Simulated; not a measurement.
Question: Name a neutral molecule of C, N, Si and H with LUMO energy (PBE/def2-TZVPP) between 0.20 and 0.50 eV and size of the dipole moment (ωB97M-V/def2-TZVPP) between 1.35 and 1.65 D (PBE0-D4/def2-TZVP geometry).

Answer: `CN[SiH](N)N` (0.29 eV, 1.39 D). Other molecules can fit too; these were computed, each in one conformer that needn't be the lowest.

Wall-clock time of a run on this molecule: PBE0-D4/def2-TZVP relaxation, 34 s. It ran on 4 threads of Arm Neoverse V1. Shared host; development build.
